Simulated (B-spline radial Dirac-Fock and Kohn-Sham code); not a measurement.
## Core-hole lifetimes of Ir³⁺

System: Ir³⁺, configuration [Xe] 4f14 5d6, inside a Watson sphere of charge -3 and radius 1.6 Å (a model of the Madelung potential; inside it an electron's potential energy is raised by 27.0 eV).

Level of theory: independent-particle radiative and Coulomb Auger rates from relativistic LDA hole-state orbitals, with Dirac-Fock energies; a radial finite-basis atomic code.

Partial widths are in eV. Coster-Kronig decay leaves a hole in the same principal shell; its rates are the weakest part of the model, often 1.5 to 2.5 times too large and more for N holes. Holes without an open Auger channel, or with an unreliable SCF state, are not listed.

| hole | radiative | Auger | Coster-Kronig | total | fluorescence yield | lifetime (fs) |
| --- | --- | --- | --- | --- | --- | --- |
| K | 43.9 | 1.63 | 0 | 45.5 | 0.964 | 0.0145 |
| L1 | 0.996 | 1.96 | 7.16 | 10.1 | 0.0984 | 0.0651 |
| L2 | 1.71 | 2.86 | 0.713 | 5.29 | 0.323 | 0.125 |
| L3 | 1.52 | 3.73 | 0 | 5.24 | 0.289 | 0.126 |
| M1 | 0.0373 | 1.12 | 16.5 | 17.7 | 0.00211 | 0.0373 |
| M2 | 0.0400 | 1.23 | 11.6 | 12.9 | 0.00311 | 0.0512 |
| M3 | 0.0423 | 1.53 | 8.14 | 9.71 | 0.00436 | 0.0678 |
| M4 | 0.0515 | 2.02 | 0.0738 | 2.14 | 0.0241 | 0.307 |
| M5 | 0.0486 | 2.11 | 0 | 2.16 | ? | ? |
| N1 | 0.00133 | 0.145 | 13.6 | 13.8 | 9.61e-05 | 0.0477 |
| N2 | 0.00213 | 0.153 | 12.2 | 12.4 | 0.000173 | 0.0533 |
| N3 | 0.00135 | 0.167 | 9.05 | 9.21 | 0.000147 | 0.0714 |
| N4 | 0.00163 | 0.198 | 7.33 | 7.53 | 0.000217 | 0.0874 |
| N5 | 0.00143 | 0.225 | 6.89 | 7.12 | 0.000200 | 0.0924 |
| N6 | 3.59e-06 | 0.144 | 0 | 0.144 | 2.50e-05 | 4.58 |
| N7 | 3.30e-06 | 0.143 | 0 | 0.143 | 2.31e-05 | 4.60 |

Question: What are the fluorescence yield and the lifetime of the M5 hole?

Answer: The yield is the radiative width over the total, 0.0225, and the lifetime is ħ/Γ = 0.305 fs.

Values without a named source are computed, but for edge energies of neutral atoms, which are taken from tables.
